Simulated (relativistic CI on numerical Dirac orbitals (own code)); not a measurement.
Line list: Electric-dipole lines, Ts XLVI

Computed by Dirac-Coulomb-Breit CI, KLI orbitals optimised for each configuration, QED by a radiative potential, unscaled Slater integrals (own radial code, finite nucleus).

CI space (outside the closed core [Kr] 4d10 4f14): 5s2 5p6 5d4, 5s2 5p6 5d3 5f, 5s2 5p5 5d5, 5s2 5p6 5d3 5g, 5s2 5p6 5d3 6s, 5s 5p6 5d5, 5s2 5p6 5d2 5f 6s, 5s2 5p6 5d3 6p, 5s 5p6 5d4 5f, 5s2 5p6 5d2 6s2, 5s2 5p6 5d 5f 6s2, 5s2 5p6 5d 5g 6s2, 5s2 5p6 5d 6s2 6p, 5p6 5d6, 5p5 5d7. Double excitations out of closed p, d and f shells are left out; levels of such configurations are missing from the list, as are those of other unlisted configurations, and high levels can miss mixing partners.

| λ vac (nm) | Lower | Upper | A (s⁻¹) | log gf | S velocity/length |
| --- | --- | --- | --- | --- | --- |
| 3.9572 | 5s2 5p6 5d4 3F_3 [5] | 5s2 5p6 5d3 5f 3F°_4 [198] | 2.06e+12 | 0.64 | 0.73 |
| 3.9750 | 5s2 5p6 5d4 3P_0 [1] | 5s2 5p6 5d3 5f 3D°_1 [80] | 9.12e+12 | 0.81 | 0.72 |
| 3.9776 | 5s2 5p6 5d4 5D_2 [4] | 5s2 5p6 5d3 5f 3G°_3 [192] | 1.69e+12 | 0.45 | 0.73 |
| 3.9867 | 5s2 5p6 5d4 3F_4 [3] | 5s2 5p6 5d3 5f 3I°_5 [187] | 9.17e+12 | 1.38 | 0.74 |
| 3.9885 | 5s2 5p6 5d4 5D_1 [2] | 5s2 5p6 5d3 5f 5D°_0 [173] | 9.29e+12 | 0.35 | 0.74 |
| 3.9912 | 5s2 5p6 5d4 5D_2 [4] | 5s2 5p6 5d3 5f 3G°_3 [190] | 1.60e+12 | 0.43 | 0.72 |
| 3.9919 | 5s2 5p6 5d4 5D_2 [4] | 5s2 5p6 5d3 5f 3D°_2 [189] | 4.50e+12 | 0.73 | 0.72 |
| 4.0002 | 5s2 5p6 5d4 3F_3 [5] | 5s2 5p6 5d3 5f 3G°_4 [191] | 5.05e+12 | 1.04 | 0.73 |
| 4.0050 | 5s2 5p6 5d4 3F_3 [5] | 5s2 5p6 5d3 5f 3G°_3 [190] | 2.53e+12 | 0.63 | 0.71 |
| 4.0092 | 5s2 5p6 5d4 5D_1 [2] | 5s2 5p6 5d3 5f 5P°_1 [165] | 5.12e+12 | 0.57 | 0.71 |
| 4.0101 | 5s2 5p6 5d4 5D_1 [2] | 5s2 5p6 5d3 5f 3F°_2 [163] | 2.12e+12 | 0.41 | 0.72 |
| 4.0113 | 5s2 5p6 5d4 3F_4 [3] | 5s2 5p6 5d3 5f 3F°_4 [180] | 2.47e+12 | 0.73 | 0.71 |
| 4.0129 | 5s2 5p6 5d4 5D_2 [4] | 5s2 5p6 5d3 5f 3D°_1 [186] | 4.97e+12 | 0.56 | 0.73 |
| 4.0529 | 5s2 5p6 5d4 3F_4 [3] | 5s2 5p6 5d3 5f 3G°_4 [172] | 3.39e+12 | 0.88 | 0.71 |
| 4.0900 | 5s2 5p6 5d4 5D_2 [4] | 5s2 5p6 5d3 5f 5D°_3 [164] | 2.86e+12 | 0.70 | 0.73 |
| 4.1052 | 5s2 5p6 5d4 3F_3 [5] | 5s2 5p6 5d3 5f 3F°_2 [163] | 2.53e+12 | 0.50 | 0.72 |
| 4.7354 | 5s2 5p6 5d4 1I_6 [11] | 5s2 5p5 5d5 3G°_5 [193] | 2.13e+12 | 0.90 | 0.68 |
| 4.8253 | 5s2 5p6 5d4 1I_6 [11] | 5s2 5p6 5d3 5f 3I°_6 [181] | 1.12e+12 | 0.71 | 0.68 |
| 4.8889 | 5s2 5p6 5d4 1I_6 [11] | 5s2 5p6 5d3 5f 3K°_7 [171] | 9.67e+11 | 0.72 | 0.69 |
| 4.9509 | 5s2 5p6 5d4 3F_4 [3] | 5s2 5p6 5d3 5f 3H°_5 [70] | 7.27e+11 | 0.47 | 0.68 |

Terms are leading LS components. Brackets give the number of a level in order of energy, since labels repeat. The list gives strong lines, with weight on those to low levels, among the lowest 200 of 1963 levels, so that lines to higher ones, which can be the strongest, are missing. Levels whose partners in the same complex of configurations lie outside the list can be far off, and so can their lines. Rates are taken at the computed energies, electric ones in the length gauge. A velocity-to-length ratio far from 1 marks an uncertain rate.

At this charge energies of transitions that change n are usually good to better than 1 %, and those within a shell (Δn = 0) to a few per cent.

LS names give the leading component of a level, which can be under half, so a name can repeat, a term be missing and a line seem to break the LS rules.

The run behind this needed 3 s on one thread of Arm Neoverse N1. The host was shared with other jobs, which can slow a run.
